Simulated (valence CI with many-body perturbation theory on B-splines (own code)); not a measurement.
## Th⁵⁸⁺: magnetic and hyperfine properties of the levels

Computed by valence CI with perturbative core correlation (CI+MBPT): four valence electrons over a frozen Dirac-Fock core [Ar] 3d10, radial functions for each j: 11 s, 11 p, 10 d, 8 f, 5 g, 2 h, with the one-electron correlation potential Σ1, the two-electron term Σ2, the three-electron term Σ3, Breit, model QED; selected CI, second order for the rest, scaled by the run's own slope (own B-spline code, finite nucleus).

The last digits are not significant, and no measured levels were compared; by estimate large intervals hold to a few tenths of a per cent, small ones and those within an open d or f shell to about a per cent. Among the levels kept, up to 430 cm⁻¹ of a level comes from second order outside the variational space, and about a tenth of that is noise between levels of different J, which matters for small intervals.

A/g_I is the dipole constant over the nuclear g factor μ/I (μ in nuclear magnetons, uniformly magnetised nucleus), B/Q the quadrupole constant per barn. Both hold the static response of the core; the bare values leave it out. Large factors of s and p1/2 electrons are usually good to 5 to 10 %; those of open d and f shells near neutrality can be off by tens of per cent, and small factors of p3/2, d and f electrons come from cancelling terms and can be off by a factor of two or in sign, in half-filled shells by more. B is blank for J = 1/2, where it vanishes, and for nearly pure S terms. Energies count from the lowest level. Levels with J = 0 are left out.

Levels are named by their leading jj configuration (3d3/2^4 stands for four electrons in 3d with j = 3/2), which in mixed levels can hold well under half, so a name can repeat and another be missing. Letters in brackets count levels of one name in rising energy.

```tsv
Level	E (× 10³ cm⁻¹)	g	A/g_I (MHz)	A/g_I bare	B/Q (MHz/b)	B/Q bare
(4s^2 4p1/2 4p3/2) J=1	2181.1	1.494	-248000	-244000	137000	133000
(4s^2 4p1/2 4p3/2) J=2	2226.2	1.165	504000	490000	256000	250000
(4s 4p1/2^2 4p3/2) J=2	3315.4	1.523	1250000	1220000	260000	253000
(4s 4p1/2^2 4p3/2) J=1	3470.0	1.102	-977000	-951000	157000	153000
(4s^2 4p1/2 4d3/2) J=2	3879.5	0.755	458000	448000	56400	55800
(4s^2 4p1/2 4d3/2) J=1	4083.6	0.844	-362000	-350000	26600	26400
(4s^2 4p1/2 4d5/2) J=2	4442.2	1.288	-218000	-211000	35800	35400
(4s^2 4p3/2^2) J=2	4442.4	1.319	130000	125000	16700	16300
(4s^2 4p1/2 4d5/2) J=3	4452.7	1.108	296000	289000	38800	38500
(4s 4p1/2^2 4d3/2) J=1	5026.9	0.454	-1090000	-1050000	24600	24400
(4s 4p1/2^2 4d3/2) J=2	5069.0	1.126	1190000	1160000	46900	46500
(4s 4p1/2 4p3/2^2) J=2 [a]	5450.7	1.550	798000	775000	54400	53100
(4s 4p1/2 4p3/2^2) J=3	5547.7	1.320	1120000	1090000	8010	7910
(4s 4p1/2^2 4d5/2) J=3	5561.1	1.342	788000	768000	41500	41000
(4s 4p1/2^2 4d5/2) J=2	5647.2	1.032	-721000	-699000	30000	29800
(4s 4p1/2 4p3/2^2) J=1 [a]	5691.5	1.298	1280000	1250000	-194000	-189000
(4s 4p1/2 4p3/2^2) J=2 [b]	5706.2	1.084	-9310	-9580	-26400	-25800
(4s 4p1/2 4p3/2^2) J=1 [b]	5721.8	1.344	446000	433000	144000	141000
(4s^2 4p3/2 4d3/2) J=2	6233.7	1.051	67900	66400	-9640	-9360
(4s^2 4p3/2 4d3/2) J=3	6251.6	1.084	107000	104000	302000	295000
(4s^2 4p3/2 4d3/2) J=1	6254.3	1.102	114000	111000	-127000	-124000
(4s^2 4p1/2 4f5/2) J=3	6274.3	0.818	277000	271000	16400	14700
(4s^2 4p1/2 4f5/2) J=2	6340.2	0.876	-262000	-253000	6440	5360
(4s^2 4p1/2 4f7/2) J=3	6454.1	1.196	-181000	-175000	7050	5090
(4s^2 4p1/2 4f7/2) J=4	6456.7	1.079	213000	209000	5590	3430
(4s^2 4p3/2 4d5/2) J=4	6582.8	1.243	64000	62600	329000	321000
(4s^2 4p3/2 4d5/2) J=2	6639.4	1.232	49300	49000	-179000	-174000
(4s^2 4p3/2 4d5/2) J=3	6768.5	1.205	69500	68100	-8730	-7970
(4s^2 4p3/2 4d5/2) J=1	6804.1	1.069	-31500	-27700	42700	41800
(4p1/2^2 4p3/2^2) J=2	6831.9	1.304	150000	146000	22700	22100
(4s 4p1/2 4p3/2 4d3/2) J=1 [a]	7112.3	1.130	465000	453000	-127000	-124000
(4s 4p1/2 4p3/2 4d3/2) J=2 [a]	7118.0	1.081	374000	364000	-52000	-50700
(4s 4p1/2 4p3/2 4d3/2) J=3 [a]	7148.5	1.131	697000	678000	85900	84000
(4s 4p1/2 4p3/2 4d3/2) J=4	7238.2	1.160	849000	826000	259000	253000
```

Task: Take the isotope of mass number 229, with I = 5/2, μ = 0.46 μN and Q = 3.11 b. What is the hyperfine structure of (4s^2 4p3/2^2) J=2?

Result: From the table A = 23900 MHz, B = 52100 MHz. Shifts from the centre of gravity in MHz: F = 1/2: -131000, F = 3/2: -118000, F = 5/2: -84700, F = 7/2: -10200, F = 9/2: 133000.

Run time: a run of the calculation behind this needed 2.7 min on one thread of Arm Neoverse V2. The host was shared with other jobs, which can slow a run.
